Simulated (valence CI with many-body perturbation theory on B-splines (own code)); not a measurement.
Level structure of Cm82+

Method: relativistic CI+MBPT: four valence electrons over a frozen Dirac-Fock core [Ne], a basis of 9 s, 9 p, 8 d, 6 f, 3 g, 1 h functions for each j, with the one-electron correlation potential Σ1 (screened to all orders), the two-electron term Σ2, the three-electron term Σ3, Breit, model QED; selected single and double excitations, second order for the rest, scaled by the run's own slope (own B-spline code, finite nucleus).

No measured spectrum was set against this ion. As an estimate, large intervals hold to a few tenths of a per cent, small ones and those within an open d or f shell to about a per cent.

Levels 1 to 45 of 45, with energies above the lowest level, (3s^2 3p1/2^2) J=0. "Leading %" is the weight of the configuration and term that name the level; weights of strongly mixed levels are sums over their largest components and can fall short, so below about 35 % the name and the second component can differ from the true leading terms, or belong to a minority configuration. In the jj column 3d3/2^4 stands for four electrons in 3d with j = 3/2. Lifetimes count E1, E2, E3, M1 and M2 decay at the calculated energies, and are blank where another channel may lead or the interval is too uncertain; long ones can be off by a factor of two.

```csv
No.,Configuration,Term,J,E (Ry),Leading %,g,Lifetime,Second component,Leading jj
1,3s2 3p2,3P,0,0.00,68,,,32 % 3s2 3p2 1S,3s^2 3p1/2^2 (100 %)
2,3s2 3p2,3P,1,94.34,100,1.479,81.2 ps,,3s^2 3p1/2 3p3/2 (100 %)
3,3s2 3p2,1D,2,95.21,66,1.143,1.34 ns,34 % 3s2 3p2 3P,3s^2 3p1/2 3p3/2 (100 %)
4,3s 3p3,3P°,2,113.75,48,1.477,16.1 ps,24 % 3s 3p3 5S°,3s 3p1/2^2 3p3/2 (97 %)
5,3s 3p3,1P°,1,116.07,23,1.032,198 fs,22 % 3s 3p3 3D°,3s 3p1/2^2 3p3/2 (72 %)
6,3s2 3p 3d,3F°,2,116.85,74,0.750,43.8 ps,19 % 3s2 3p 3d 1D°,3s^2 3p1/2 3d3/2 (98 %)
7,3s2 3p 3d,3D°,1,122.11,37,0.904,18.0 fs,23 % 3s2 3p 3d 1P°,3s^2 3p1/2 3d3/2 (72 %)
8,3s 3p2 3d,3D,1,136.76,48,0.459,8.57 ps,34 % 3s 3p2 3d 5F,3s 3p1/2^2 3d3/2 (100 %)
9,3s 3p2 3d,3D,2,137.56,30,1.091,8.66 ps,15 % 3s 3p2 3d 3F,3s 3p1/2^2 3d3/2 (99 %)
10,3s2 3p 3d,3P°,2,138.77,47,1.270,765 fs,35 % 3s2 3p 3d 3D°,3s^2 3p1/2 3d5/2 (99 %)
11,3s2 3p 3d,3F°,3,139.01,47,1.089,978 fs,30 % 3s2 3p 3d 1F°,3s^2 3p1/2 3d5/2 (100 %)
12,3s 3p2 3d,3D,3,158.21,38,1.319,935 fs,17 % 3s 3p2 3d 5D,3s 3p1/2^2 3d5/2 (100 %)
13,3s 3p2 3d,3D,2,159.70,26,1.032,880 fs,24 % 3s 3p2 3d 3F,3s 3p1/2^2 3d5/2 (99 %)
14,3s2 3p2,3P,2,190.39,65,1.306,18.4 ps,34 % 3s2 3p2 1D,3s^2 3p3/2^2 (99 %)
15,3s2 3p2,1S,0,192.46,67,,23.6 ps,32 % 3s2 3p2 3P,3s^2 3p3/2^2 (99 %)
16,3s 3p3,3D°,2,206.84,49,1.509,184 fs,44 % 3s 3p3 5S°,3s 3p1/2 3p3/2^2 (94 %)
17,3s 3p3,3D°,3,208.88,95,1.298,264 fs,,3s 3p1/2 3p3/2^2 (95 %)
18,3s 3p3,3P°,0,209.71,78,,175 fs,21 % 3s2 3p 3d 3P°,3s 3p1/2 3p3/2^2 (78 %)
19,3s 3p3,1D°,2,211.01,47,1.096,86.3 fs,19 % 3s2 3p 3d 3D°,3s 3p1/2 3p3/2^2 (61 %)
20,3s 3p3,3P°,1,211.32,25,1.236,116 fs,18 % 3s 3p3 3S°,3s 3p1/2 3p3/2^2 (70 %)
21,3s 3p3,3P°,1,212.81,34,1.313,27.2 fs,27 % 3s 3p3 3S°,3s 3p1/2 3p3/2^2 (99 %)
22,3s2 3p 3d,3F°,3,215.09,48,1.059,42.0 fs,38 % 3s2 3p 3d 1F°,3s^2 3p3/2 3d3/2 (95 %)
23,3s2 3p 3d,3P°,1,216.19,38,1.123,20.0 fs,28 % 3s2 3p 3d 3D°,3s^2 3p3/2 3d3/2 (70 %)
24,3s2 3p 3d,3P°,0,216.21,78,,25.8 fs,21 % 3s 3p3 3P°,3s^2 3p3/2 3d3/2 (78 %)
25,3s2 3p 3d,3D°,2,216.37,31,1.045,16.3 fs,30 % 3s 3p3 1D°,3s^2 3p3/2 3d3/2 (56 %)
26,3s 3p2 3d,5F,2,228.20,35,1.091,840 fs,15 % 3s 3p2 3d 3F,3s 3p1/2 3p3/2 3d3/2 (87 %)
27,3s 3p2 3d,5D,0,228.70,77,,3.73 ps,14 % 3s 3p2 3d 3P,3s 3p1/2 3p3/2 3d3/2 (97 %)
28,3s 3p2 3d,5D,1,228.91,48,1.089,1.39 ps,24 % 3s 3p2 3d 5F,3s 3p1/2 3p3/2 3d3/2 (100 %)
29,3s 3p2 3d,5F,3,229.52,40,1.103,1.23 ps,36 % 3s 3p2 3d 3F,3s 3p1/2 3p3/2 3d3/2 (99 %)
30,3p4,3P,2,231.14,34,1.240,106 fs,17 % 3p4 1D,3p1/2^2 3p3/2^2 (51 %)
31,3s 3p2 3d,3G,4,231.33,33,1.123,8.59 ps,22 % 3s 3p2 3d 1G,3s 3p1/2 3p3/2 3d3/2 (99 %)
32,3s2 3p 3d,3F°,4,232.47,99,1.227,47.5 ps,,3s^2 3p3/2 3d5/2 (99 %)
33,3s 3p2 3d,3F,2,232.59,50,0.902,82.0 fs,11 % 3s2 3d2 3F,3s 3p1/2 3p3/2 3d3/2 (84 %)
34,3p4,1S,0,232.77,39,,90.7 fs,21 % 3p4 3P,3p1/2^2 3p3/2^2 (60 %)
35,3s 3p2 3d,3D,3,233.58,29,1.153,37.7 fs,20 % 3s 3p2 3d 1F,3s 3p1/2 3p3/2 3d3/2 (99 %)
36,3s2 3p 3d,1D°,2,233.59,44,1.201,1.09 ps,43 % 3s2 3p 3d 3P°,3s^2 3p3/2 3d5/2 (98 %)
37,3s 3p2 3d,3P,1,234.08,27,1.493,35.7 fs,21 % 3s 3p2 3d 5P,3s 3p1/2 3p3/2 3d3/2 (99 %)
38,3s 3p2 3d,3G,3,234.36,35,1.006,34.2 fs,20 % 3s 3p2 3d 3F,3s 3p1/2 3p3/2 3d3/2 (99 %)
39,3s 3p2 3d,3D,1,234.48,47,0.903,31.0 fs,12 % 3s 3p2 3d 1P,3s 3p1/2 3p3/2 3d3/2 (99 %)
40,3s 3p2 3d,3D,2,234.77,19,1.270,23.1 fs,14 % 3s 3p2 3d 5P,3s 3p1/2 3p3/2 3d3/2 (81 %)
41,3s2 3p 3d,3D°,3,235.55,67,1.205,457 fs,30 % 3s2 3p 3d 1F°,3s^2 3p3/2 3d5/2 (98 %)
42,3s2 3p 3d,1P°,1,236.72,61,1.067,615 fs,27 % 3s2 3p 3d 3P°,3s^2 3p3/2 3d5/2 (98 %)
43,3s 3p2 3d,3F,2,237.08,21,0.970,18.2 fs,20 % 3s2 3d2 3F,3s 3p1/2 3p3/2 3d3/2 (56 %)
44,3s 3p2 3d,3D,1,237.47,37,0.989,17.0 fs,26 % 3s 3p2 3d 1P,3s 3p1/2 3p3/2 3d3/2 (99 %)
45,3s 3p2 3d,3P,0,237.83,30,,21.7 fs,23 % 3s2 3d2 3P,3s^2 3d3/2^2 (35 %)
```

The ionisation energy to 3s2 3p 2P°_1/2 of the next ion comes out as 12744 eV (NIST: 12740 ± 170 eV (theoretical)). All 45 levels together are meant to be complete up to 240.58 Ry.

The run behind this needed 27 s of wall time on one thread of Arm Neoverse V2. The host was shared with other jobs.
